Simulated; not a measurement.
The boron ion B2+, 3 electrons, occupied as [He] 2s0.5 3s0.5 (fractional occupations, a model configuration). Method: scalar-relativistic Kohn-Sham, LDA (Slater exchange, Perdew-Zunger correlation), spin-polarised, spherical densities, point nucleus; open shells are filled with parallel spins first; computed with a radial shooting solver on a logarithmic mesh with Libxc functionals.

Normalised radial functions P(r) = r R(r), r in bohr:

r         1s up    2s up    3s up
0.01269  0.2471   0.0679   0.0325
0.01775  0.3371   0.0926   0.0443
0.02504  0.4584   0.1259   0.0602
0.03533  0.6143   0.1684   0.0805
0.04983  0.8062   0.2203   0.1053
0.07029  1.0278   0.2791   0.1333
0.09915  1.2583   0.3371   0.1607
0.1399   1.4566   0.3785   0.1798
0.1957   1.5602   0.3783   0.1781
0.2761   1.5088   0.3029   0.1388
0.3894   1.2638   0.1205   0.0464
0.5493   0.8690  -0.1722  -0.0984
0.7748   0.4554  -0.5172  -0.2564
1.093    0.1642  -0.7817  -0.3338
1.542    0.0351  -0.8085  -0.2099
2.157    0.0038  -0.5748   0.1277
3.043    0.0001  -0.2569   0.4904
4.293    0.0000  -0.0629   0.5536
6.055    0.0000  -0.0065   0.2931
8.541    0.0000  -0.0002   0.0653
12.05    0.0000  0.0000   0.0049

1s up: eigenvalue -214.75 eV, 0 radial nodes, <r> = 0.330 bohr, 90 % of the charge inside 0.593 bohr. 2s up: eigenvalue -34.674 eV, 1 radial node at r = 0.455 bohr, <r> = 1.60 bohr, 90 % of the charge inside 2.47 bohr. 3s up: eigenvalue -12.640 eV, 2 radial nodes at r = 0.440, 1.93 bohr, <r> = 4.02 bohr, 90 % of the charge inside 5.80 bohr.

The calculation behind this took 0.05 s of wall time on one thread (processor not recorded).
